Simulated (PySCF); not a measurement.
# Calculated NMR data

PySCF 2.14 calculation with GFN2-xTB geometry and GIAO PBE0/pcSseg-1 shieldings; one conformer, rapidly exchanging positions averaged, no solvent, non-relativistic.

Shifts are taken against calculated references (same method and geometry level): ¹H and ¹³C against TMS. Splittings of carbon signals by F and P are missing where no couplings were computed. Where no couplings were computed, multiplicities follow the n + 1 count of equivalent neighbours, and m marks all less simple cases (inequivalent or close neighbours, rings, F or P nearby). Shifts are as computed. Against solution values, carbons near 30 ppm lie about +3 ppm off and those near 130 ppm about +5 ppm. Of 1211 compounds with measured shifts, 218 miss one by over three times the rms of a fit or turn the order of signals round; such compounds aren't used in these exercises.

**1.** `CC(=O)C1=C[SiH2]C1([SiH3])[SiH3]`, C₅H₁₂OSi₃. ¹H NMR (400 MHz, computed): δ 6.71 (t, 1H), 4.78 (m, 2H), 4.16 (s, 6H), 2.48 (s, 3H). ¹³C{¹H} NMR (computed): δ 200.3 (C), 173.2 (C), 143.3 (CH), 28.3 (CH3), 11.1 (C).

**2.** `C1[P@]2(=N[SiH3])CC[C@H]1CC2`, C₆H₁₄NPSi. ¹H NMR (400 MHz, computed): δ 4.94 (m, 3H), 1.98 (m, 1H), 1.82 (m, 2H), 1.73 (m, 2H), 1.70 (m, 2H), 1.49 (m, 2H), 1.16 (m, 2H). ¹³C{¹H} NMR (computed): δ 32.7, 32.4, 31.2, 24.1.

Timing: of two timed runs behind this (PBE0/pcSseg-1 NMR shielding; inputs of 21 to 23 atoms), the shorter needed 1.9 min of wall time and the longer 2.7 min, on one thread of Arm Neoverse N1 (where recorded). Some hosts were shared with other jobs.
